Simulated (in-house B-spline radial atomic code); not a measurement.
# Removing one electron from Bh75+

Closed shell [Ar] 3d10 4s2 (4p1/2)2. Computed with an all-electron radial atomic-structure program (B-spline basis): Koopmans values of Dirac-Hartree-Fock plus a diagonal self-energy, in second order or with its direct term screened (direct RPA, with the hole-particle interaction, or full time-dependent Hartree-Fock), linearised in energy; no-pair Dirac-Coulomb Hamiltonian, finite nucleus. Shifts add to the Koopmans value (the ΔSCF shift is orbital relaxation alone); the final value takes TDHF screening with Breit and QED.

The shells are closed in jj coupling only; the real ground state mixes other jj configurations.

Command:
```bash
python run_mb.py task.json out
```
Settings (nuclear radius in fm, box in bohr, cutoff in hartree; a minus after a letter marks j = l - 1/2):
```
basis_form          2
Z                   107
core_configuration  [Ar] 3d10 4s2 4p-2
rms_radius          5.97332
mass_number         270
speed_of_light      137.036
box_radius          1.921
lmax                7
intervals           55
virtual_cutoff      45796.0
```

Time taken, with all properties: 17 s on 1 thread of Intel(R) Xeon(R) Platinum 8488C, on a shared host.

Energies in eV:

| subshell | Koopmans | ΔSCF shift | second order | direct RPA | hole-particle | TDHF | Breit + QED | final |
| --- | --- | --- | --- | --- | --- | --- | --- | --- |
| 4p1/2 | 6665.13 | -0.646 | ? | ? | ? | ? | ? | ? |
| 4s1/2 | 6861.54 | -0.584 | 1.143 | 1.199 | 1.119 | 1.133 | -16.131 | 6846.54 |

(1) What does the self-energy do to 4p1/2?

Answers

(1) It shifts the removal energy by 1.569 eV in second order, 1.527 with direct RPA, 1.538 with the hole-particle term and 1.560 with TDHF screening (quasi-particle weight 0.999); Breit and QED add -16.149 eV. The final value is 6650.54 eV, against 6650 ± 100 eV (NIST, tabulated theory).
